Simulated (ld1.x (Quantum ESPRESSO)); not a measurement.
**Building the ultrasoft potential for curium (LDA (PZ), scalar-relativistic).**

curium (Cm), ultrasoft, made with ld1.x (Quantum ESPRESSO) 7.5 (LDA (PZ), scalar-relativistic). Core [Xe] 4f14 5d10, reference 5f7 6s2 6p6 6d1 7s2 7p0. Waves: 6s (bound): rcut 1.75, rcutus 2.05 bohr; 7s (bound): rcut 1.75, rcutus 2.05 bohr; 6p (bound): rcut 2.20, rcutus 2.50 bohr; 7p (bound, empty): rcut 2.20, rcutus 2.50 bohr; 6d (bound): rcut 2.25, rcutus 2.90 bohr; 6d channel at 5.05 Ry: rcut 2.25, rcutus 2.90 bohr; 5f (bound): rcut 1.45, rcutus 1.90 bohr; 5f channel at 4.45 Ry: rcut 1.45, rcutus 1.90 bohr. Local part: all-electron potential smoothed inside 2.85 bohr (lloc = -1). Core correction: none. Augmentation charge: PSQ, inside the norm-conserving radii.

All-electron outer shells of the reference configuration (LDA (PZ), scalar-relativistic, ld1.x):

```json
{"shell": "5p", "level (eV)": "-247.42", "outermost node (bohr)": "0.38", "outermost maximum (bohr)": "0.65"}
{"shell": "5d", "level (eV)": "-121.03", "outermost node (bohr)": "0.40", "outermost maximum (bohr)": "0.73"}
{"shell": "6s", "level (eV)": "-56.28", "outermost node (bohr)": "0.71", "outermost maximum (bohr)": "1.23"}
{"shell": "6p", "level (eV)": "-26.10", "outermost node (bohr)": "0.82", "outermost maximum (bohr)": "1.49"}
{"shell": "5f", "level (eV)": "-6.92", "outermost node (bohr)": "0.40", "outermost maximum (bohr)": "0.91"}
{"shell": "7s", "level (eV)": "-4.71", "outermost node (bohr)": "1.60", "outermost maximum (bohr)": "3.23"}
{"shell": "6d", "level (eV)": "-2.18", "outermost node (bohr)": "0.98", "outermost maximum (bohr)": "2.25"}
{"shell": "7p", "level (eV)": "-1.18", "outermost node (bohr)": "2.06", "outermost maximum (bohr)": "4.76"}
```

Does the generator finish with these settings?

Yes, a potential is produced and its reference levels are reproduced.

Estimate the cutoffs (Ry, on a coarse ladder) from which the occupation-weighted sum of valence levels, in a spherical-Bessel basis at the reference potential, stays within 10 and 1 mRy of its value at 400 Ry.

40 Ry and 70 Ry.

Does the potential have ghost states?

No extra level below or beside the all-electron valence levels (s, p, d, f tested).

Is the overlap operator S = 1 + Σ q|β⟩⟨β| positive definite (Bessel basis up to 400 Ry)?

Yes: its lowest eigenvalue is 0.15 (p channel).

Which valence shell sets the plane-wave cutoff?

5f: its level needs 50 Ry to come within 1 mRy, against 18 Ry for 7s.

Its largest configuration-test error is -41 meV (5f7 6s2 6p6 6d1 7s0 7p0). Test run stopped at test 3 of 9 (negative rho).

Timing: the calculation behind this took 3.2 s of wall time on one thread (processor not recorded).
